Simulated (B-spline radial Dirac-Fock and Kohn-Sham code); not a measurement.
The Br-like isoelectronic sequence (35 electrons), Z = 79 to 90

Calculated with a B-spline atomic structure program, using ΔSCF Dirac-Fock with Breit, self-energy and vacuum polarisation, finite nucleus, configuration average. Binding energies in eV, tabulated ground configurations ([Ar] 3d10 4s2 4p5 throughout). No correlation.

```tsv
ion	1s	2s	2p1/2	4s	outermost level	NIST ionisation energy
Au⁴⁴⁺	82925.4	16556.8	15933.4	2579.4	2366.4 (4p)	2320 ± 4
Hg⁴⁵⁺	?	?	?	?	?	?
Tl⁴⁶⁺	87891.1	17706.3	17056.6	2792.7	2560.9 (4p)	2508 ± 4
Pb⁴⁷⁺	90446.8	18300.8	17637.7	2903.0	2661.2 (4p)	2605 ± 4
Bi⁴⁸⁺	93052.3	18909.1	18232.3	3015.8	2763.5 (4p)	2703 ± 4
Po⁴⁹⁺	95708.1	19531.2	18840.7	3131.1	2867.9 (4p)	2803 ± 4
At⁵⁰⁺	98417.2	20167.8	19463.1	3248.9	2974.4 (4p)	2905 ± 4
Rn⁵¹⁺	101174.5	20818.2	20099.8	3369.2	3083.0 (4p)	3010 ± 4
Fr⁵²⁺	103989.3	21484.1	20751.3	3492.3	3193.7 (4p)	3115 ± 4
Ra⁵³⁺	106858.4	22165.2	21417.9	3617.9	3306.5 (4p)	3224 ± 5
Ac⁵⁴⁺	109786.3	22862.4	22100.0	3746.3	3421.4 (4p)	3334 ± 5
Th⁵⁵⁺	112765.5	23574.6	22797.9	3877.4	3538.5 (4p)	3445 ± 5
```

Q: Fill in the row of Hg⁴⁵⁺.

A: 1s 85384.1, 2s 17125.0, 2p1/2 16488.6, 4s 2684.8, outermost 2462.7 (4p), NIST 2412 ± 4 eV.

NIST's values are for the lowest levels; a dash marks a value that is missing or belongs to another shell. Their kind here: theoretical. Where a p, d or f shell is open in either ion the computed value averages over both j values and all terms, while the table refers to the lowest levels; that difference holds spin-orbit splitting (largest in heavy or highly charged ions), term energies where several electrons share open shells, and correlation, and it can reach 10 % or more.
